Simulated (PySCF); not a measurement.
CsAt at RHF-SCS-MP2

Computed with RHF-SCS-MP2; Cs def2-SVP with ECP46, At def2-SVP with ECP60; scalar-relativistic core potentials (PySCF 2.14).

For CsAt, the state is ¹Σ⁺ (singlet), closed shell. The bond length is 3.535 Å, the harmonic wavenumber is 99.3 cm⁻¹ and the force constant is 0.473 mdyn/Å. The rotational constant Be is 0.01658 cm⁻¹ and the anharmonicity ωexe is 0.175 cm⁻¹. The vibration–rotation constant αe is 4.06e-05 cm⁻¹ and the well depth De to Cs + At is 3.04 eV. The dissociation energy D0 is 3.04 eV.

Correlated steps freeze 4 core orbitals. Correlated levels converge slowly with the basis: in double zeta they bind strong bonds too weakly, by up to about 1 eV, and carry superposition errors of some tenths. These are scalar-relativistic numbers at best; spin–orbit coupling would shift them, the dissociation energy most. Where the molecule has an RHF reference, its open-shell atoms are computed with UHF.
